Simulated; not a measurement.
Values are calculated unless marked as measured or tabulated.
Question: Ionisation of Po3+, [Hg] 6p1, to Po4+, [Hg], under several functionals. Non-relativistic Kohn-Sham, spin-polarised, spherical densities, point nucleus; open shells are filled with parallel spins first (spin-orbit coupling, left out, can overturn this in heavy ions); a radial shooting solver on a logarithmic mesh with Libxc functionals. Known Delta-SCF values: RPBE 34.091 eV. What does revTPSS give, and what is its highest occupied eigenvalue?

Answer: 34.041 eV by Delta-SCF; the 6p eigenvalue is -29.894 eV. NIST: 36 eV (theoretical).

Beside tabulated values, note that relativity, absent from the non-relativistic runs, is large for the heavy elements.

Cost: 20 timed runs behind this took 0.14 to 0.19 s of wall time each (median 0.18 s), on one thread (processor not recorded).
